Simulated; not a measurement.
Calculated with an electronic-structure code (gas phase, PBE0-D4/def2-TZVP geometries, no zero-point term in ΔE). CCSD(T)/CBS is the MP2 limit (def2-TZVPP, def2-QZVPP) plus CCSD(T) − MP2 in def2-TZVPP, frozen cores. DFT in def2-TZVPP. B3LYP here is the variant with VWN-RPA as its local correlation; programs differ in this. For Ge outer-core shells are correlated without core-valence functions, which leaves a few kJ/mol of doubt a bond. Scalar relativity is left out up to krypton. One conformer a species, not always the lowest.

`C[O][GeH]([CH3])[SH]` + `Cc1cccnc1` → `Cc1cccnc1C` + `C[O][GeH2][SH]`  (formal exchange of groups at a C–Ge bond)

Problem. Is it downhill or uphill in electronic energy at CCSD(T)/CBS, and by how much? (Best estimate.)

Solution. The program gave: Uphill: ΔE = +6.0 kcal/mol.

Problem. What do these levels give: ωB97X-V, r2SCAN, B3LYP, CCSD(T)/def2-TZVPP, HF/CBS(def2), MP2/CBS(def2)? (An estimate is asked.)

Solution. The program gave: ωB97X-V 5.1, r2SCAN 5.3, B3LYP 5.6, CCSD(T)/def2-TZVPP 6.1, HF/CBS(def2) 5.6, MP2/CBS(def2) 6.1 kcal/mol.

Largest T1 diagnostic among the species: 0.012.

Wall times of runs on species here (10 to 17 atoms): PBE0-D4/def2-TZVPP single point (4 runs), 3 to 16 s each on 2 threads, plus one NVIDIA H100 GPU for 3 of the runs; PBE0-D4/def2-TZVP vibrational analysis, 2.9 min on one NVIDIA H100 GPU, with 2 threads. The processor was AMD EPYC 7R13. The hosts and some GPUs were shared, and the program was a development build.
